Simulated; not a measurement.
Program: an electronic-structure code.

input.yaml

```yaml
crystal:
  periodic: [false, false, false]
  atoms:
    - { symbol: W, position_ang: [-0.145741, -0.450179, -0.063297] }
    - { symbol: H, position_ang: [-0.260717, -0.07057, 1.571217] }
    - { symbol: O, position_ang: [1.647558, -0.657148, 0.388088] }
    - { symbol: H, position_ang: [2.21632, -0.074901, 0.883937] }
    - { symbol: F, position_ang: [0.221467, 1.505086, 0.144555] }
    - { symbol: O, position_ang: [-1.979548, -0.264625, 0.122133] }
    - { symbol: H, position_ang: [-2.614464, -0.093466, 0.799398] }
    - { symbol: O, position_ang: [-0.2581, -2.298774, -0.121858] }
    - { symbol: H, position_ang: [0.409619, -2.967124, -0.05691] }
    - { symbol: O, position_ang: [-0.06575, 0.143031, -1.835009] }
    - { symbol: H, position_ang: [-0.010633, 1.043265, -2.127378] }
    - { symbol: F, position_ang: [2.348356, 1.826456, 1.47732] }
    - { symbol: H, position_ang: [1.559032, 1.954149, 1.023906] }
magnetization:
  spin_polarized: true
  initial_magnetization: 1
basis:
  gaussian: { orbitals: def2-SVP }
hamiltonian:
  xc: hf
neb:
  order_check: false
  images: 8
  f_tol: 0.03
  max_iterations: 8
  climbing: false
  final_atoms:
    - { symbol: W, position_ang: [0.18581611, -0.10151811, -0.5391228] }
    - { symbol: H, position_ang: [0.14967813, 0.51370956, 4.56441527] }
    - { symbol: O, position_ang: [2.04525122, -0.29136053, -0.65177589] }
    - { symbol: H, position_ang: [2.72331949, 0.32142746, -0.38596241] }
    - { symbol: F, position_ang: [0.49752286, 1.66415231, -1.14482223] }
    - { symbol: O, position_ang: [-1.55062751, 0.36313625, -0.0703754] }
    - { symbol: H, position_ang: [-1.86578611, 0.87287892, 0.66258138] }
    - { symbol: O, position_ang: [0.04924767, -1.85753112, -0.02535084] }
    - { symbol: H, position_ang: [0.55821815, -2.64060051, 0.12241493] }
    - { symbol: O, position_ang: [-0.23851087, -0.47314358, -2.30045284] }
    - { symbol: H, position_ang: [-0.36377956, 0.08405904, -3.05649492] }
    - { symbol: F, position_ang: [0.55542547, 0.58914837, 1.19380492] }
    - { symbol: H, position_ang: [0.32162394, 0.55084194, 3.83724283] }
  initial_path:
    images:
      - { positions_ang: [[-0.145741, -0.450179, -0.063297], [-0.260717, -0.07057, 1.571217], [1.647558, -0.657148, 0.388088], [2.21632, -0.074901, 0.883937], [0.221467, 1.505086, 0.144555], [-1.979548, -0.264625, 0.122133], [-2.614464, -0.093466, 0.799398], [-0.2581, -2.298774, -0.121858], [0.409619, -2.967124, -0.05691], [-0.06575, 0.143031, -1.835009], [-0.010633, 1.043265, -2.127378], [2.348356, 1.826456, 1.47732], [1.559032, 1.954149, 1.023906]] }
      - { positions_ang: [[-0.11303147, -0.34839873, -0.04931858], [-0.2062868, -0.07359063, 1.68149963], [1.7128526, -0.50996145, 0.30532513], [2.2299581, -0.26833421, 0.67782885], [0.17298263, 1.58306747, 0.13061871], [-1.97042176, -0.20349214, 0.09133826], [-2.54092751, -0.1076254, 0.82572922], [-0.20084952, -2.2168796, -0.11402969], [0.4015964, -2.82027468, 0.12750321], [-0.0472272, 0.13214628, -1.85798701], [0.11372469, 1.01141257, -2.15142184], [2.13985888, 1.74196046, 1.31656662], [1.37516998, 1.67517006, 1.22244949]] }
      - { positions_ang: [[-0.08032194, -0.24661847, -0.03534017], [-0.1518566, -0.07661125, 1.79178226], [1.7781472, -0.36277489, 0.22256226], [2.2435962, -0.46176743, 0.4717207], [0.12449826, 1.66104894, 0.11668243], [-1.96129553, -0.14235927, 0.06054352], [-2.46739102, -0.1217848, 0.85206045], [-0.14359905, -2.13498521, -0.10620139], [0.39357379, -2.67342536, 0.31191642], [-0.0287044, 0.12126155, -1.88096502], [0.23808238, 0.97956014, -2.17546569], [1.93136175, 1.65746492, 1.15581324], [1.19130795, 1.39619112, 1.42099299]] }
      - { positions_ang: [[-0.04761241, -0.1448382, -0.02136175], [-0.0974264, -0.07963188, 1.90206489], [1.8434418, -0.21558834, 0.13979939], [2.2572343, -0.65520064, 0.26561254], [0.07601388, 1.73903041, 0.10274614], [-1.95216929, -0.08122641, 0.02974878], [-2.39385454, -0.13594419, 0.87839167], [-0.08634857, -2.05309081, -0.09837308], [0.38555119, -2.52657603, 0.49632963], [-0.0101816, 0.11037683, -1.90394303], [0.36244008, 0.94770771, -2.19950953], [1.72286463, 1.57296938, 0.99505987], [1.00744593, 1.11721218, 1.61953648]] }
      - { positions_ang: [[-0.01490288, -0.04305794, -0.00738333], [-0.0429962, -0.0826525, 2.01234752], [1.9087364, -0.06840178, 0.05703652], [2.27087239, -0.84863385, 0.05950439], [0.02752951, 1.81701188, 0.08880985], [-1.94304305, -0.02009354, -0.00104596], [-2.32031805, -0.15010359, 0.90472289], [-0.02909809, -1.97119642, -0.09054478], [0.37752859, -2.37972671, 0.68074284], [0.0083412, 0.0994921, -1.92692104], [0.48679777, 0.91585528, -2.22355337], [1.51436751, 1.48847384, 0.83430649], [0.82358391, 0.83823324, 1.81807997]] }
      - { positions_ang: [[0.0219368, -0.00431784, -0.06025287], [0.00260326, -0.01773255, 2.34492511], [1.95292453, -0.02775873, -0.05850391], [2.32720567, -0.80459735, -0.08159554], [0.05820239, 1.83468591, -0.05445428], [-1.89538522, 0.04965771, -0.02243579], [-2.23713161, -0.04273194, 0.88952104], [0.00505165, -1.92216943, -0.07982176], [0.3940396, -2.34344632, 0.70066784], [-0.01085445, 0.03102826, -1.97863702], [0.44755926, 0.80927684, -2.32678859], [1.31515301, 1.35099521, 0.80280481], [0.68609413, 0.68231023, 2.13067295]] }
      - { positions_ang: [[0.06290663, -0.02861791, -0.17997035], [0.03937198, 0.11512798, 2.89979765], [1.9760062, -0.09365918, -0.20682191], [2.42623412, -0.52309115, -0.15768726], [0.1680325, 1.79205251, -0.32704627], [-1.80919579, 0.12802734, -0.03442069], [-2.14429524, 0.18617078, 0.83278613], [0.01610065, -1.90600985, -0.06620403], [0.43508424, -2.41773487, 0.55610461], [-0.06776855, -0.0950147, -2.05909097], [0.24472456, 0.62797239, -2.50921517], [1.12522112, 1.1605335, 0.90055484], [0.59497658, 0.64944316, 2.55731542]] }
      - { positions_ang: [[0.10387646, -0.05291798, -0.29968783], [0.0761407, 0.2479885, 3.45467019], [1.99908788, -0.15955963, -0.3551399], [2.52526258, -0.24158494, -0.23377898], [0.27786262, 1.74941911, -0.59963826], [-1.72300637, 0.20639698, -0.04640559], [-2.05145886, 0.41507349, 0.77605121], [0.02714966, -1.88985028, -0.0525863], [0.47612888, -2.49202342, 0.41154139], [-0.12468266, -0.22105766, -2.13954493], [0.04188985, 0.44666794, -2.69164175], [0.93528924, 0.97007179, 0.99830486], [0.50385903, 0.61657609, 2.98395789]] }
      - { positions_ang: [[0.14484628, -0.07721805, -0.41940532], [0.11290942, 0.38084903, 4.00954273], [2.02216955, -0.22546008, -0.5034579], [2.62429103, 0.03992126, -0.30987069], [0.38769274, 1.70678571, -0.87223025], [-1.63681694, 0.28476661, -0.05839049], [-1.95862248, 0.64397621, 0.7193163], [0.03819866, -1.8736907, -0.03896857], [0.51717351, -2.56631196, 0.26697816], [-0.18159676, -0.34710062, -2.21999888], [-0.16094485, 0.26536349, -2.87406833], [0.74535736, 0.77961008, 1.09605489], [0.41274149, 0.58370902, 3.41060036]] }
      - { positions_ang: [[0.18581611, -0.10151811, -0.5391228], [0.14967813, 0.51370956, 4.56441527], [2.04525122, -0.29136053, -0.65177589], [2.72331949, 0.32142746, -0.38596241], [0.49752286, 1.66415231, -1.14482223], [-1.55062751, 0.36313625, -0.0703754], [-1.86578611, 0.87287892, 0.66258138], [0.04924767, -1.85753112, -0.02535084], [0.55821815, -2.64060051, 0.12241493], [-0.23851087, -0.47314358, -2.30045284], [-0.36377956, 0.08405904, -3.05649492], [0.55542547, 0.58914837, 1.19380492], [0.32162394, 0.55084194, 3.83724283]] }
```

Command:

```bash
$ dft run input.yaml --threads 4 --pin off --max-ram 5120MiB --backend cpu --events-out ev --progress --plain --runs-dir out
```

Q: What happens when this is run?

A: The input was rejected before any iteration.

```
Error: a molecule whose nuclei and cores have a total charge of 70 cannot have a net charge of 0 together with 1 unpaired electrons
```

The run behind this (13 atoms in its input) lasted 0.03 s of wall time on 4 threads of Intel Xeon Platinum 8488C (Sapphire Rapids), with a peak memory of 0.05 GiB. The host was shared with other jobs. The program was a development build.
